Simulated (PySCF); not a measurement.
The PySCF input:
```python
from pyscf import gto, scf, dft

mol = gto.Mole()
mol.atom = '''
    C    -0.58595132    0.05091825   -0.00330307
    F     0.63592722   -0.05526108    0.00358479
    H    -1.18862385   -0.87973611   -0.00226358
    H    -1.01901322    1.07157633   -0.01018111
'''
mol.basis = 'sto-3g'
mol.charge = 1
mol.verbose = 4
mol.build()

mf = dft.RKS(mol)
mf.xc = 'tpss'
mf = mf.density_fit(auxbasis='def2-universal-jkfit')
mf.kernel()
```

**Question.** What does this run give for the Mulliken (on the basis functions themselves) charges in atom order, total energy, HOMO energy, HOMO-LUMO gap, number of basis functions?

**Answer.** 
The Mulliken (on the basis functions themselves) charges in atom order comes out as C1 0.29, F2 0.21, H3 0.25, H4 0.25 and the total energy is -136.9021 Eh. The HOMO energy is -16.95 eV, the HOMO-LUMO gap is 4.65 eV and the number of basis functions is 12.
